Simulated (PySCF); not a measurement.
# Ionisation energy of Md⁷⁷⁺ by level of theory

Md⁷⁷⁺ [Ar] 3d6 [3d3/2^4 3d5/2^2, M_J = 4] → Md⁷⁸⁺ [Ar] 3d5 [3d3/2^4 3d5/2^1, M_J = 5/2], as a difference of total energies. All numbers are calculated (PySCF 2.14, the two-component X2C-1e Hamiltonian, in an even-tempered Gaussian basis (15 s from 31 bohr⁻², ratio 2.8; 13 p from 40 bohr⁻², ratio 2.8; 8 d from 40 bohr⁻², ratio 2.8; 3 f from 130 bohr⁻², ratio 3)). Correlated levels: [Ne] frozen; the 70 highest virtual spinors dropped. "Screened" scales the spin-orbit matrix elements by Boettger's factors to mimic the two-electron term; Breit and QED terms are absent.

```json
{"method": "GHF (spin-free)", "ionisation energy (eV)": "10319.5"}
{"method": "GMP2 (spin-free)", "ionisation energy (eV)": "10320.5"}
{"method": "GHF (screened spin-orbit)", "ionisation energy (eV)": "10221.0"}
{"method": "GMP2 (screened spin-orbit)", "ionisation energy (eV)": "10220.8"}
```

Breit and QED terms and the two-electron picture change are absent.

The spin-free rows relax to the high-spin LS determinant and lack the spin-orbit shift.

The labels give the starting determinants; with spin-orbit coupling the two ends relaxed to ⟨J²⟩ = 20.00, ⟨L²⟩ = 14.18, ⟨S²⟩ = 2.79 and ⟨J²⟩ = 8.75, ⟨L²⟩ = 7.50, ⟨S²⟩ = 2.70.

For comparison: 10220 ± 120 eV (theoretical estimate listed by NIST; NIST Atomic Spectra Database, ionization energies).
